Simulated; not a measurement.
Harmonic frequencies (cm⁻¹) at PBE0-D4/def2-TZVP from the program: 100, 122, 177, 218, 241, 340, 345, 465, 527, 753, 774, 2351.

Problem. Which molecule is it?
A. `[F][Ge]([SH])([Cl])[Cl]`
B. `N#[C][Ge]([F])([F])[Cl]`
C. `[F][Ge]([F])([I])[I]`
D. `N#[C][Ge]([F])([F])[F]`

Solution. B.

Wall times of runs on species here: PBE0-D4/def2-TZVP vibrational analysis (4 runs), 44 s to 2 min each. They ran on 4 threads of various AMD EPYC, Arm Neoverse and Intel Xeon processors. Shared hosts; development build.
